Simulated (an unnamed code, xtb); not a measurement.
# A geometry optimisation of CH3Cl2Pb− with r2SCAN-D4/def2-SVPD

The starting geometry of this gas-phase singlet has its atoms placed at random.

```xyz
7

C     0.4853    0.1355   -0.1630
Cl   -0.5940    0.8101    1.9601
Cl   -0.7361    1.4162   -0.5645
Pb   -1.7699   -1.4105   -0.0791
H    -0.8238    2.0906    0.4561
H    -1.3477   -0.4240    1.7949
H    -0.7880   -0.1639   -1.8651
```

**Question.** One run relaxed it with r2SCAN-D4/def2-SVPD. What is a likely outcome?

**Answer.** It loosens into CH2ClPb + ClH, which stay close as a complex (formulas without charges). Distances that change by over a tenth: Pb4–H6 (2.16 → 1.88 Å). Contacts that open: Cl2–H6 (1.46 → 6.09 Å), Cl3–H5 (1.23 → 1.95 Å). Contacts that close: C1–Pb4 (2.74 → 2.15 Å), C1–H7 (2.15 → 1.10 Å), Cl2–H5 (1.99 → 1.36 Å).

The energy falls by 8.92 eV over 35 steps:

```csv
step,E − E(last) (eV)
1,8.924
5,3.138
9,0.472
12,0.089
16,0.032
20,0.014
24,0.005
27,0.001
31,0.000
35,0.000
```

Final geometry (Å):

```yaml
atoms:
  - { symbol: C, position_ang: [-0.6986, -0.1683, -0.5755] }
  - { symbol: Cl, position_ang: [0.8126, 2.8379, 1.9140] }
  - { symbol: Cl, position_ang: [-1.4466, 1.3924, -0.0212] }
  - { symbol: Pb, position_ang: [-1.3977, -2.1911, -0.3765] }
  - { symbol: H, position_ang: [-0.1103, 2.2117, 1.1342] }
  - { symbol: H, position_ang: [-2.9631, -1.7409, 0.5613] }
  - { symbol: H, position_ang: [0.2294, 0.1123, -1.0968] }
```

From the same start GFN2-xTB reaches the same bonding as this run.

From so rough a start the end depends on the optimiser's path, so another program may land elsewhere. No frequencies were run, so the end isn't proven a minimum. Atoms past krypton carry core potentials, without spin–orbit terms. Run with the unnamed code, 30 s on 8 threads of Intel(R) Xeon(R) 6975P-C (Granite Rapids), with other jobs on the host.
